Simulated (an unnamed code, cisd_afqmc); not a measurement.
Species: InH, charge 1, doublet. InH+ (parent SMILES [InH], doublet).
B3LYP-D3(BJ)/def2-TZVP minimum from the unnamed code:
```
In
H 1 1.8901
```
Charge +1, spin multiplicity 2.

Total energies in def2-SVP, 3 correlated electrons, 9 frozen orbitals. Radicals and triplets start from unrestricted determinants; spin-orbit coupling is neglected. Cores are frozen in correlated methods (noble-gas shells, and filled d and f shells in the p block). Past Kr the def2 sets carry scalar-relativistic core potentials. AFQMC is phaseless with a CISD trial state; ± is one standard error, without the phaseless bias. Outlying blocks are dropped, and bars are widened where a walk drifts. Over all cases where full CI ran beside it in this data, AFQMC minus full CI had a median of +0.1 mEh and passed +0.4 mEh in a tenth of the cases. Spin-orbit terms, left out, reach several kcal/mol for Br and I, and more for heavier atoms. The UHF reference of HIn+ (parent SMILES [InH], doublet) is spin-contaminated (<S^2> up to 0.06 over the pure value in the sets run). The spin of HIn+ (parent SMILES [InH], doublet) was assumed, and the state is the lowest solution found for it.

The standard error of the AFQMC/CISD walk is 0.02 mEh, rounded up to 0.1 mEh in the table.

```json
[
 {"method": "HF", "program": "unnamed code", "energy (Eh)": "-189.51530", "minus CCSDT (mEh)": "37.51"},
 {"method": "MP2", "program": "unnamed code", "energy (Eh)": "-189.53885", "minus CCSDT (mEh)": "13.96"},
 {"method": "CCSD", "program": "unnamed code", "energy (Eh)": "-189.55235", "minus CCSDT (mEh)": "0.46"},
 {"method": "CCSD(T)", "program": "unnamed code", "energy (Eh)": "-189.55265", "minus CCSDT (mEh)": "0.16"},
 {"method": "CCSDT", "program": "unnamed code", "energy (Eh)": "-189.55281", "minus CCSDT (mEh)": "0.00"},
 {"method": "AFQMC/CISD", "program": "cisd_afqmc", "energy (Eh)": "-189.5528 ± 0.0001", "minus CCSDT (mEh)": "0.1 ± 0.1"}
]
```
